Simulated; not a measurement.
`COc1ccc(-c2ccc(-c3ccc(-c4ccc(-c5ccc(-c6ccc(C(F)=C(F)F)cc6)o5)o4)o3)o2)cc1` with charge +1. Total charge 1; doublet. Geometry r2SCAN-D4/def2-SVP, that of the neutral singlet; atoms count from 1.

Cartesian coordinates in Å:
```
C 11.7640 -2.6674 3.5782
O 11.0121 -1.6946 2.8871
C 9.6774 -1.8825 2.7625
C 8.9782 -2.9895 3.2734
C 7.5993 -3.0827 3.0876
C 6.8816 -2.0898 2.3960
C 5.4492 -2.2010 2.2105
C 4.5065 -3.1410 2.5870
C 3.2516 -2.6870 2.1054
C 3.4980 -1.4908 1.4589
C 2.6615 -0.5611 0.7730
C 2.9125 0.6330 0.1205
C 1.6629 1.0933 -0.3664
C 0.7239 0.1531 0.0176
C -0.6858 0.0513 -0.1670
C -1.6255 -0.8850 0.2275
C -2.8755 -0.4255 -0.2580
C -2.6250 0.7626 -0.9205
C -3.4595 1.6873 -1.6146
C -3.2025 2.8672 -2.2899
C -4.4541 3.3254 -2.7708
C -5.4065 2.4060 -2.3662
C -6.8383 2.3139 -2.5371
C -7.5437 3.2887 -3.2729
C -8.9195 3.2050 -3.4365
C -9.6549 2.1407 -2.8706
C -11.0949 2.1143 -3.0777
F -11.6018 3.1177 -3.8238
C -12.0086 1.2310 -2.6258
F -11.7301 0.1806 -1.8797
F -13.2925 1.3218 -2.8846
C -8.9510 1.1618 -2.1350
C -7.5745 1.2489 -1.9742
O -4.7904 1.4085 -1.6601
O -1.2925 1.0534 -0.8655
O 1.3308 -0.8540 0.7110
O 4.8271 -1.1969 1.5227
C 7.6011 -0.9845 1.8885
C 8.9728 -0.8828 2.0681
H 11.7071 -3.6537 3.0834
H 12.8051 -2.3204 3.5671
H 11.4286 -2.7726 4.6256
H 9.4963 -3.7822 3.8157
H 7.0720 -3.9514 3.4915
H 4.6977 -4.0542 3.1470
H 2.2802 -3.1655 2.2104
H 3.8868 1.1055 0.0152
H 1.4575 2.0005 -0.9307
H -1.4196 -1.7879 0.7985
H -3.8502 -0.8960 -0.1461
H -2.2258 3.3301 -2.4134
H -4.6393 4.2294 -3.3477
H -7.0043 4.1251 -3.7251
H -9.4445 3.9706 -4.0108
H -9.4823 0.3232 -1.6839
H -7.0485 0.4821 -1.4017
H 7.0648 -0.2019 1.3475
H 9.5349 -0.0300 1.6791
```

Single mean-field runs in def2-SVP are fitted with def2-universal-jkfit.

(1) Estimate the Mulliken populations of the heavy atoms from the PBE0/def2-SVP orbitals of the program.

(2) Where does the spin sit?

(3) And the Mayer bond orders between heavy atoms (over 0.3, the first 40 of 44)?

## Answers

(1) 
| atom | charge (e) | spin (α − β) |
| --- | --- | --- |
| C1 | 0.09 | 0.00 |
| O2 | -0.32 | 0.02 |
| C3 | 0.23 | 0.06 |
| C4 | -0.09 | -0.02 |
| C5 | -0.01 | 0.05 |
| C6 | -0.02 | -0.01 |
| C7 | 0.22 | 0.11 |
| C8 | -0.06 | 0.01 |
| C9 | -0.02 | 0.08 |
| C10 | 0.16 | 0.03 |
| C11 | 0.19 | 0.07 |
| C12 | -0.03 | 0.05 |
| C13 | -0.02 | 0.06 |
| C14 | 0.17 | 0.06 |
| C15 | 0.17 | 0.04 |
| C16 | -0.02 | 0.08 |
| C17 | -0.03 | 0.02 |
| C18 | 0.19 | 0.09 |
| C19 | 0.16 | 0.00 |
| C20 | -0.02 | 0.09 |
| C21 | -0.06 | -0.01 |
| C22 | 0.21 | 0.11 |
| C23 | -0.02 | -0.03 |
| C24 | -0.01 | 0.05 |
| C25 | -0.01 | -0.03 |
| C26 | -0.02 | 0.06 |
| C27 | 0.18 | -0.02 |
| F28 | -0.20 | 0.00 |
| C29 | 0.37 | 0.05 |
| F30 | -0.15 | 0.00 |
| F31 | -0.13 | 0.00 |
| C32 | -0.01 | -0.03 |
| C33 | 0.01 | 0.04 |
| O34 | -0.26 | -0.01 |
| O35 | -0.26 | -0.02 |
| O36 | -0.26 | -0.02 |
| O37 | -0.26 | -0.02 |
| C38 | 0.01 | 0.03 |
| C39 | -0.02 | -0.02 |
Mulliken values depend strongly on the basis.

(2) Summed by element: C 1.06, O -0.04, F 0.01, H -0.02, of 1 unpaired in all. Largest on single atoms: C22 0.11, C7 0.11, C18 0.09.

(3) C1–O2 0.93 (1.41 Å); O2–C3 1.16 (1.35 Å); C3–C4 1.27 (1.41 Å); C3–C39 1.31 (1.41 Å); C4–C5 1.43 (1.39 Å); C5–C6 1.33 (1.41 Å); C6–C7 1.12 (1.45 Å); C6–C38 1.28 (1.41 Å); C7–C8 1.42 (1.38 Å); C7–O37 1.11 (1.37 Å); C8–C9 1.29 (1.42 Å); C9–C10 1.37 (1.38 Å); C10–C11 1.16 (1.43 Å); C10–O37 1.12 (1.36 Å); C11–C12 1.36 (1.38 Å); C11–O36 1.12 (1.36 Å); C12–C13 1.30 (1.42 Å); C13–C14 1.36 (1.38 Å); C14–C15 1.16 (1.43 Å); C14–O36 1.11 (1.37 Å); C15–C16 1.36 (1.38 Å); C15–O35 1.12 (1.36 Å); C16–C17 1.29 (1.42 Å); C17–C18 1.37 (1.38 Å); C18–C19 1.15 (1.43 Å); C18–O35 1.12 (1.36 Å); C19–C20 1.38 (1.38 Å); C19–O34 1.12 (1.36 Å); C20–C21 1.28 (1.42 Å); C21–C22 1.43 (1.38 Å); C22–C23 1.11 (1.44 Å); C22–O34 1.11 (1.37 Å); C23–C24 1.32 (1.41 Å); C23–C33 1.30 (1.41 Å); C24–C25 1.44 (1.39 Å); C25–C26 1.32 (1.41 Å); C26–C27 1.06 (1.46 Å); C26–C32 1.31 (1.41 Å); C27–F28 1.05 (1.35 Å); C27–C29 1.59 (1.35 Å).
